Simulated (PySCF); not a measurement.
## A survey of $^{33}$S NMR shifts

Theory: shieldings: GIAO PBE0/pcSseg-1, coordinates at the GFN2-xTB level, in PySCF (no solvent, one computed conformer, no relativistic terms, averaged over atoms made equivalent by symmetry, fast rotation or ring inversion).

Shieldings were converted by a linear fit to measured shifts: $^{33}$S: δ = 158.28 − 0.937σ (rms 33.3 ppm, 20 shifts vs sulfate, solution or neat liquid). A few per cent of atoms miss by over 2 rms, more outside the fitted compound classes.

Q: Give the $^{33}$S shifts of `ClCC#Cc1nccs1`.

A: 
```
     compound           environment  δ (ppm)
ClCC#Cc1nccs1  aromatic ring sulfur       -9
```

Q: Match the shifts -21, -478, -543, -583 ppm to `CO[C@@H]1[C@H]([SiH3])[C@@H]1S(C)(=O)=O`, `C[Si]1(C)CC[PH](=S)CC1`, `CC[Si@@H](O)S[SiH3]`, `CC[C@H]1C[P@@](=S)(C[SiH3])C1`.

A: -21: CO[C@@H]1[C@H]([SiH3])[C@@H]1S(C)(=O)=O (sulfone sulfur); -478: CC[C@H]1C[P@@](=S)(C[SiH3])C1 (sulfur bonded to P); -543: C[Si]1(C)CC[PH](=S)CC1 (sulfur bonded to P); -583: CC[Si@@H](O)S[SiH3] (sulfur bonded to 2 Si).

Timing: 5 timed runs behind this (PBE0/pcSseg-1 NMR shielding; inputs of 13 to 24 atoms) took 48 s to 3 min of wall time each (median 77 s), on one thread of Arm Neoverse N1 or Intel Xeon at 2.5 GHz (where recorded). Some hosts were shared, so the times are rough.
